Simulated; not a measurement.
Reactions of C₂H₂F₄O (`FC(F)OC(F)F`).

Isolated molecules relaxed with PBE0-D4/def2-TZVP; ΔE leaves out vibrations. CBS: MP2 limit from def2 TZ/QZ plus the TZ coupled-cluster correction, frozen cores. This one scheme is used for every species, atoms too. DFT in def2-TZVPP. No spin–orbit coupling; open shells (•) take unrestricted orbitals. Each species was taken in one conformer, which may not be the lowest.

```tsv
reaction	PBE-D4 (eV)	CCSD/CBS(def2) (eV)	PBE0-D4 (eV)	MP2/CBS(def2) (eV)	CCSD(T)/CBS(def2) (eV)
`FC(F)OC(F)F` + `COCF` → `COC(F)C(F)F` + `OC(F)F`	-0.23	-0.30	-0.24	-0.30	-0.29
`FC(F)OC(F)F` + fluoromethane → `FCC(F)OC(F)F` + H–F	-0.17	-0.32	-0.20	-0.38	-0.33
`FC(F)OC(F)F` + H• → `F[C](F)OC(F)F`• + H₂	0.05	0.11	0.11	0.30	0.13
`FC(F)OC(F)F` + `OCF` → `FCOC(F)F` + `OC(F)F`	-0.24	-0.26	-0.24	-0.27	-0.26
`FC(F)OC(F)F` + CH₃OH → `COC(F)F` + `OC(F)F`	-0.42	-0.42	-0.42	-0.43	-0.42
`FC(F)OC(F)F` + `OC(F)CF` → `FCC(F)OC(F)F` + `OC(F)F`	-0.17	-0.22	-0.18	-0.21	-0.21
```

Largest T1 diagnostic: 0.014, for `F[C](F)OC(F)F`•.

Wall-clock times of runs on species here: PBE0-D4/def2-TZVP vibrational analysis (12 runs), 0.15 s to 2.3 min each. They ran on 2 to 8 threads of various AMD EPYC and Arm Neoverse processors (where recorded), plus one NVIDIA H100 GPU for one of the runs. Some shared hosts and GPUs; development build.
